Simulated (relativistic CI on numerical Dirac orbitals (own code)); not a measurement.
## Electric-dipole transitions in Th LXXXV

Method of calculation: Dirac-Coulomb-Breit CI, separate exchange-only KLI orbitals for each configuration, a model potential for QED, unscaled Slater integrals (own radial code, finite nucleus).

Configuration list (outside the closed core 1s2): 2s2.2p2, 2s.2p3, 2p4, 2s2.2p.3s, 2p3.3s, 2s2.2p.3p, 2p3.3p, 2s2.2p.3d, 2p3.3d, 2s.2p2.3s, 2s.2p2.3p, 2s.2p2.3d, 2s2.2p.4s, 2s2.2p.4p, 2s2.2p.4d, 2s2.2p.4f. Levels of other configurations are missing.

| λ vac (Å) | Lower | Upper | A (s⁻¹) | log gf | S velocity/length |
| --- | --- | --- | --- | --- | --- |
| 0.6339 | 2s2.2p2 1D_2 [3] | 2s2.2p.4d 3F°_3 [142] | 1.21e+15 | -0.29 | 0.99 |
| 0.6829 | 2s2.2p2 3P_1 [2] | 2s2.2p.3d 3P°_1 [71] | 2.99e+15 | -0.20 | 0.99 |
| 0.6832 | 2s.2p3 5S°_2 [8] | 2s.2p2.3d 5P_1 [178] | 3.46e+15 | -0.14 | 0.99 |
| 0.6833 | 2s.2p3 5S°_2 [8] | 2s.2p2.3d 5D_3 [176] | 1.59e+15 | -0.11 | 1.00 |
| 0.6833 | 2s.2p3 5S°_2 [8] | 2s.2p2.3d 5D_2 [175] | 2.72e+15 | -0.02 | 0.99 |
| 0.6835 | 2s2.2p2 3P_1 [2] | 2s2.2p.3d 3D°_2 [69] | 1.78e+15 | -0.20 | 1.00 |
| 0.6838 | 2s2.2p2 1D_2 [3] | 2s2.2p.3d 3F°_3 [70] | 3.54e+15 | 0.24 | 1.00 |
| 0.6841 | 2s2.2p2 1D_2 [3] | 2s2.2p.3d 3D°_2 [69] | 1.81e+15 | -0.20 | 0.99 |
| 0.6845 | 2s.2p3 1D°_2 [12] | 2s.2p2.3d 3F_3 [187] | 3.54e+15 | 0.24 | 1.00 |
| 0.6850 | 2s.2p3 3D°_3 [9] | 2s.2p2.3d 3F_4 [177] | 3.63e+15 | 0.36 | 1.00 |
| 0.6850 | 2s.2p3 3D°_3 [9] | 2s.2p2.3d 5D_3 [176] | 1.96e+15 | -0.02 | 0.99 |
| 0.6859 | 2s2.2p2 3P_0 [1] | 2s2.2p.3d 3D°_1 [32] | 4.74e+15 | 0.00 | 0.99 |
| 0.6862 | 2s.2p3 3P°_2 [4] | 2s.2p2.3d 3P_1 [96] | 4.36e+15 | -0.04 | 0.98 |
| 0.6866 | 2s.2p3 3P°_2 [4] | 2s.2p2.3d 3D_2 [93] | 3.94e+15 | 0.14 | 0.99 |
| 0.6870 | 2s.2p3 1P°_1 [5] | 2s.2p2.3d 3F_2 [103] | 4.65e+15 | 0.22 | 0.99 |
| 0.6870 | 2s.2p3 1P°_1 [5] | 2s.2p2.3d 3D_1 [102] | 4.14e+15 | -0.06 | 0.99 |
| 0.6870 | 2s.2p3 3P°_2 [4] | 2s.2p2.3d 3D_3 [92] | 3.81e+15 | 0.28 | 0.99 |
| 0.7178 | 2s2.2p2 1D_2 [3] | 2s.2p2.3p 3D°_3 [55] | 1.23e+15 | -0.18 | 0.99 |
| 0.8375 | 2s.2p3 3D°_3 [9] | 2s.2p2.3d 3F_4 [116] | 1.20e+15 | 0.05 | 1.00 |
| 0.8391 | 2s2.2p2 3P_2 [6] | 2s2.2p.3d 3D°_3 [84] | 5.23e+15 | 0.59 | 1.00 |
| 0.8402 | 2s2.2p2 3P_2 [6] | 2s2.2p.3d 1D°_2 [82] | 2.43e+15 | 0.11 | 0.99 |
| 0.8414 | 2s2.2p2 3P_1 [2] | 2s2.2p.3d 3P°_2 [33] | 2.89e+15 | 0.19 | 1.00 |
| 0.8419 | 2s.2p3 5S°_2 [8] | 2s.2p2.3d 3F_3 [107] | 4.56e+15 | 0.53 | 1.00 |
| 0.8420 | 2s2.2p2 1D_2 [3] | 2s2.2p.3d 3F°_3 [34] | 3.46e+15 | 0.41 | 1.00 |
| 0.8422 | 2s.2p3 5S°_2 [8] | 2s.2p2.3d 3P_2 [106] | 2.32e+15 | 0.09 | 0.99 |
| 0.8423 | 2s.2p3 3D°_3 [9] | 2s.2p2.3d 3F_4 [111] | 4.41e+15 | 0.63 | 1.00 |
| 0.8425 | 2s.2p3 3D°_3 [9] | 2s.2p2.3d 3D_3 [110] | 2.65e+15 | 0.30 | 0.99 |
| 0.8427 | 2s.2p3 3P°_2 [16] | 2s.2p2.3d 3P_2 [196] | 4.52e+15 | 0.38 | 0.99 |
| 0.8430 | 2s2.2p2 1S_0 [7] | 2s2.2p.3d 1P°_1 [88] | 3.43e+15 | 0.04 | 0.99 |
| 0.8431 | 2s.2p3 3P°_2 [4] | 2s.2p2.3d 3D_3 [39] | 3.47e+15 | 0.41 | 1.00 |
| 0.8435 | 2s.2p3 3S°_1 [11] | 2s.2p2.3d 3P_2 [117] | 4.45e+15 | 0.38 | 1.00 |
| 0.8436 | 2s.2p3 3P°_2 [16] | 2s.2p2.3d 3D_3 [194] | 3.17e+15 | 0.37 | 1.00 |
| 0.8438 | 2s.2p3 1D°_2 [12] | 2s.2p2.3d 1F_3 [118] | 4.82e+15 | 0.56 | 1.00 |
| 0.8438 | 2s.2p3 3P°_1 [13] | 2s.2p2.3d 3D_2 [120] | 2.50e+15 | 0.12 | 0.99 |
| 0.8458 | 2p4 3P_2 [14] | 2p3.3d 3D°_3 [135] | 5.60e+15 | 0.62 | 1.00 |
| 0.8470 | 2p4 3P_2 [14] | 2p3.3d 3D°_2 [134] | 2.48e+15 | 0.12 | 0.99 |
| 0.8486 | 2s.2p3 1P°_1 [5] | 2s.2p2.3d 3D_2 [40] | 3.12e+15 | 0.23 | 1.00 |
| 0.8498 | 2p4 1S_0 [15] | 2p3.3d 3D°_1 [136] | 3.47e+15 | 0.05 | 0.99 |
| 2.3871 | 2s2.2p.3p 3D_2 [29] | 2s2.2p.4d 3F°_3 [142] | 3.64e+14 | 0.34 | 1.00 |
| 2.4167 | 2s2.2p.3d 3F°_2 [31] | 2s2.2p.4f 3G_3 [143] | 7.32e+14 | 0.65 | 0.99 |
| 2.4297 | 2s2.2p.3d 3D°_1 [32] | 2s2.2p.4f 3F_2 [144] | 6.56e+14 | 0.46 | 0.99 |
| 2.5244 | 2s2.2p.3d 3P°_2 [33] | 2s2.2p.4f 3D_3 [146] | 6.50e+14 | 0.64 | 0.99 |
| 2.5280 | 2s2.2p.3d 3F°_3 [34] | 2s2.2p.4f 3G_4 [145] | 7.43e+14 | 0.81 | 0.99 |
| 2.9910 | 2s2.2p2 3P_1 [2] | 2s.2p3 3S°_1 [11] | 1.30e+14 | -0.28 | 1.02 |
| 2.9993 | 2s2.2p2 1D_2 [3] | 2s.2p3 1D°_2 [12] | 1.33e+14 | -0.05 | 1.02 |

Terms are leading LS components. Brackets give the number of a level in order of energy, since labels repeat. The list gives strong lines, with weight on those to low levels, among the lowest 200 of 274 levels, so that lines to higher ones, which can be the strongest, are missing. Levels whose partners in the same complex of configurations lie outside the list can be far off, and so can their lines. Rates are taken at the computed energies, electric ones in the length gauge. A velocity-to-length ratio far from 1 marks an uncertain rate.

At this charge energies of transitions that change n are usually good to better than 1 %, and those within a shell (Δn = 0) to a few per cent.

(1) From the table, what is the radiative lifetime of 2s2.2p.4d 3F°_3?

Results:

(1) The listed rates from this level add up to about 1.58e+15 s⁻¹, 100 % of its decay; with all channels τ = 6.33e-16 s.

LS names give the leading component of a level, which can be under half, so a name can repeat, a term be missing and a line seem to break the LS rules.

Run time: the calculation behind this took 0.88 s of wall time on one thread (processor not recorded).
